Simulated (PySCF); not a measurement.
Here is a job for PySCF.
```python
from pyscf import gto, scf, dft

mol = gto.M(
    atom='''
C    -0.796400    0.530100    0.058400
C     0.097000   -0.677100   -0.148800
S     1.717100   -0.490700    0.676100
H    -1.760700    0.360400   -0.415800
H    -0.347600    1.420800   -0.377000
H    -0.954600    0.706700    1.119700
H    -0.337100   -1.569400    0.301600
H     0.279900   -0.866700   -1.206700
H     2.102400    0.586000   -0.007400
''',
    basis='def2-sv(p)',
    charge=0,
    spin=2,
    verbose=4,
)

mf = dft.UKS(mol)
mf.xc = 'camb3lyp'
mf.kernel()
mf.analyze()
```

What does this run give for the HOMO energy, number of basis functions, nuclear repulsion energy, <S^2>, total energy, dipole moment?


```yaml
HOMO energy: -2.53 eV
number_of_basis_functions: 58
nuclear_repulsion_energy: 107.6734 Eh
"<S^2>": 2.005
total_energy: -477.5625 Eh
dipole_moment: 1.15 D
```

These values belong to a triplet of ethanethiol (`spin=2`) at the fixed geometry given, an excited state, since the molecule's ground state is a closed-shell singlet. The HOMO is the highest occupied spin-up level. The SCF solution isn't shown to be the lowest triplet.
